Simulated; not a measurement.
Reading a saddle point

A first-order saddle point of ZnH$_{3}$ClO$_{2}$, closed shell, PBE0-D4/def2-TZVP, with one imaginary mode of 1055i cm⁻¹:

```
7
angstrom
Zn -0.7287 -1.0303 -0.0461
H -1.2855 0.1699 1.2019
Cl -1.3465 -2.7916 -1.0221
H -0.5189 0.6848 0.8241
O 0.5456 0.4396 0.1893
O 1.2466 1.1865 -0.7980
H 2.0874 1.3411 -0.3490
```

Computed with an electronic-structure code (basis: def2-TZVPP and def2-QZVPP); correlated methods freeze the cores. The 3s and 3p shells of Cu and Zn are frozen; filled d shells are correlated. Extrapolation: Hartree–Fock as exp(−7.88 √X), correlation as X^−2.97.

Q: Which contacts change along the imaginary mode, and what lies on either side? (Judge from chemistry; the calculation decides.)

A: By the calculation: The step is ZnHCl ([Cl][ZnH]) + H₂O₂ ([OH][OH]) → ZnHClO₂ ([OH][O][Zn][Cl]) + H₂, with the molecules in contact on both sides. Shortening one way: Zn1–O5, H2–H4; lengthening the same way: Zn1–H2, H4–O5.
```tsv
pair	one side (Å)	saddle (Å)	other side (Å)
Zn1–O5	2.25	1.96	1.80
H2–H4	3.34	1.00	0.75
Zn1–H2	1.53	1.82	2.55
H4–O5	0.97	1.26	2.49
```

Q: Which side is lower, and how far does the saddle lie above each? (Judge from chemistry; the value comes from the calculation.)

A: The calculation gives: The side with Zn1–H2, H4–O5 short is lower by 8.58 kcal/mol; the saddle lies 32.59 kcal/mol above it and 24.00 kcal/mol above the other (CCSD(T) at an estimated basis limit (MP2 extrapolated from triple and quadruple zeta, plus CCSD(T) − MP2 in triple zeta); electronic energies).

T1 diagnostic: at most 0.017.

Labels in which every atom is bracketed show which atoms are joined, not bond orders.

For scale, one of the runs: CCSD(T)/def2-TZVPP, 210 basis functions, launched by `dft run in.yaml --threads 4 --pin off --events-out ev --progress --plain --max-ram 9574MiB`. Hardware: 4 CPU threads of an Intel Xeon, shared host. Wall time 3 min; peak host memory 2.9 GiB.
